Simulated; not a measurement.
Ideal-gas functions of `C=C[O][AlH][F]` at 298.15 K and 1 bar, from a frequency run at PBE0-D4/def2-TZVP.

Molar mass 90.03 g/mol, point group Cs (symmetry number 1), electronic degeneracy 1, moments of inertia 26.024, 294.707, 320.732 u Å². Harmonic wavenumbers (cm⁻¹, unscaled): 60, 77, 99, 247, 435, 487, 655, 708, 739, 878, 881, 986, 1054, 1259, 1356, 1429, 1718, 2005, 3127, 3181, 3278.

Use S(trans) = R[1.5 ln M + 2.5 ln T − 1.1517]; rotational temperatures θ = 24.2544 K / I; S(rot) = R[ln(√π/σ · √(T³/θAθBθC)) + 1.5]; for each mode x = 1.438777 ν̃/T, S = R[x/(eˣ − 1) − ln(1 − e⁻ˣ)] and H = RT x/(eˣ − 1); 1 cm⁻¹ = 0.0119627 kJ/mol; R = 8.31446 J/(mol·K).

Question: By hand: the entropy, in J/(mol·K).

Answer: Translation 165.0. Rotation: θ = 0.932, 0.0823, 0.0756 K, giving 109.7. Vibration, mode by mode: 18.65, 16.59, 14.53, 7.33, 3.52, 2.89, 1.52, 1.24, 1.10, 0.64, 0.63, 0.41, 0.31, 0.14, 0.09, 0.07, 0.02, 0.01, 0.00, 0.00, 0.00, in all 69.7. Electronic 0.0. Sum 344.4 J/(mol·K).

Question: By hand: H − E and G − E in kJ/mol, counted from the electronic energy.

Answer: Zero-point energy ½ × 24659 × 0.0119627 = 147.5; thermal vibration 10.2; translation, rotation and pV give 4 RT = 9.9. H − E = 167.6 kJ/mol, and G − E = 167.6 − 298.15 × 344.4/1000 = 64.9 kJ/mol.

Vibration gives 20 % of the entropy, 49.8 J/(mol·K) of it from the modes under 150 cm⁻¹: soft modes count most, and the harmonic formula is weakest for them. The sum counts one conformer and one mirror image; others add a mixing term.

Wall-clock times of runs on this molecule (9 atoms): PBE0-D4/def2-TZVP relaxation, 47 s; PBE0-D4/def2-TZVP vibrational analysis, 2.2 min. They ran on 2 threads of Arm Neoverse V2. The hosts were shared, and the program was a development build.
